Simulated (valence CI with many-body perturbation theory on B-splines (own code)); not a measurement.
Values are calculated unless marked as measured or tabulated.
## Run record, Rg46+

The program does CI of the valence electrons with many-body perturbation theory for a frozen closed Dirac-Fock core.

Command, and the settings that its task file holds:

```sh
python run_cv.py task.json out
```

```
atom Rg  Z=111  mass_number=282  rms_radius_fm=6.0522
core [Kr] 4d10 4f14
valence 5s2 5p4
avg = 1
basis = S
breit = 1
cap = 10000
capref = 1200
cscale = 1
de = 0.0
dress = 0
eps = 2e-08
extrap = 1
h = 0.27
hh = 1
l2 = 3
lcore = 6
maxit = 60
n2 = 5
natural = 1
nlev = 20
nno = [3, 3, 3, 2, 1]
nroot = 26
nsp = [3, 3, 2, 1, 0]
pt2 = 1
qed = 1
rpa = 1
s1 = 1
s2 = 1
s3 = 1
screen = 1
tol = 2e-05
whole = 1
```

**Question.** What became of the run, and why?

**Answer.** It gave no result: the electrons of core and valence do not add up to the charge. The program said: "core and valence hold 66 electrons, the ion has 65".
